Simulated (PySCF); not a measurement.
Isomers of C6H4F2. Computed with PBE0-D3(BJ)/def2-SVP geometry optimisation, gas phase in PySCF 2.14.0. Energies are electronic, without zero-point or thermal terms, for one conformer each. No frequencies were run at this level. Point groups hold within 0.08 Å.

Problem. Rank from lowest to highest electronic energy at this level (kcal/mol).
A. `[CH:1]#[C:2][C:3]1=[CH:4][C@H:5]1[CH:6]([F:7])[F:8]` with C4–C5–C6–F7 151°
B. metadifluorobenzene, `Fc1cccc(F)c1`
C. `[CH:1]#[C:2]/[CH:3]=[C:4](\[F:5])[C:6](=[CH2:7])[F:8]` with C3–C4–C6–C7 180°
D. `Fc1ccc(F)cc1`
E. `Fc1ccccc1F`
F. `CC(F)=C=C=C=CF`

Solution. B (0.0), D (0.8), E (4.0), C (76.6), F (93.6), A (101.0).

As drawn, the lowest has an aromatic ring, which the highest lacks; the highest has a three-membered ring, a C≡C bond and two fluorines on one carbon, which the lowest lacks. Neighbours under 2.5 kcal/mol apart (Fc1cccc(F)c1 and Fc1ccc(F)cc1) can change places with a better method, another conformer or zero-point energy.

```csv
SMILES,E (Eh),E rel (kcal/mol),dipole (D),point group,"A, B, C (MHz)"
Fc1cccc(F)c1,-429.95334,0.0,1.34,C2v,"3759, 1763, 1200"
Fc1ccc(F)cc1,-429.95212,0.8,0.00,D2h,"5668, 1428, 1141"
Fc1ccccc1F,-429.94691,4.0,2.28,C2v,"3279, 2231, 1327"
C#C/C=C(\F)C(=C)F,-429.83130,76.6,0.45,Cs,"4848, 1213, 970.1"
CC(F)=C=C=C=CF,-429.80422,93.6,2.25,C1,"7931, 616.9, 591.3"
C#CC1=C[C@H]1C(F)F,-429.79245,101.0,2.59,C1,"4404, 1185, 968.0"
```

Problem. As an exercise, what shares would exp(−E/RT) give at 1000 K from these electronic energies alone (no entropy, no degeneracies)?

Solution. RT = 1.987 kcal/mol: Fc1cccc(F)c1 55.1 %, Fc1ccc(F)cc1 37.6 %, Fc1ccccc1F 7.3 %, C#C/C=C(\F)C(=C)F under 0.1 %, CC(F)=C=C=C=CF under 0.1 %, C#CC1=C[C@H]1C(F)F under 0.1 %.

Cost: 6 timed runs behind this (PBE0-D3(BJ)/def2-SVP geometry optimisation; inputs of 12 atoms) needed 24 s to 3.3 min of wall time each (median 33 s), on one thread of various AMD EPYC and Arm Neoverse processors (where recorded). Some hosts were shared, so the times are rough.
